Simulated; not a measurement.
The numbers below are computed, except where a source is named.
I2+, configuration [Kr] 4d10 5s2 5p3. Level of theory: Dirac Kohn-Sham, XLYP, spin-unpolarised, spherical densities, point nucleus; open shells fill j = l - 1/2 first (a radial shooting solver on a logarithmic mesh with Libxc functionals).

Radial electron density D(r) = 4 pi r^2 rho(r):

```
   r/bohr * D(r) (the largest magnitude, 88.4, reaches the edge; | marks zero)
 0.003916 |          *
 0.004522 |             *
 0.005223 |                *
 0.006032 |                   *
  0.00691 |                      *
 0.007981 |                          *
 0.009217 |                              *
  0.01064 |                                  *
  0.01219 |                                     *
  0.01408 |                                        *
  0.01627 |                                          *
  0.01878 |                                          *
  0.02152 |                                          *
  0.02485 |                                         *
   0.0287 |                                       *
  0.03315 |                                     *
  0.03798 |                                     *
  0.04386 |                                      *
  0.05065 |                                         *
   0.0585 |                                              *
  0.06702 |                                                  *
   0.0774 |                                                      *
  0.08939 |                                                      *
   0.1032 |                                                   *
   0.1183 |                                              *
   0.1366 |                                         *
   0.1578 |                                      *
   0.1822 |                                        *
   0.2087 |                                           *
   0.2411 |                                             *
   0.2784 |                                           *
   0.3215 |                                   *
   0.3683 |                          *
   0.4254 |                  *
   0.4913 |              *
   0.5674 |               *
     0.65 |                *
   0.7507 |                *
    0.867 |              *
    1.001 |          *
    1.147 |      *
    1.325 |    *
     1.53 |   *
    1.767 |  *
    2.024 | *
    2.338 |*
      2.7 |*
    3.118 *
    3.573 *
    4.126 *
    4.765 *
    5.503 *
    6.305 *
    7.281 *
```

D(r) has 4 maxima, at r = 0.0191, 0.0839, 0.243, 0.699 bohr, and minima at 0.0374, 0.159, 0.511 bohr, inside which lie 2.03, 11.17, 29.00 electrons.

Timing: the run behind this took 0.18 s (wall time) on one thread (processor not recorded).
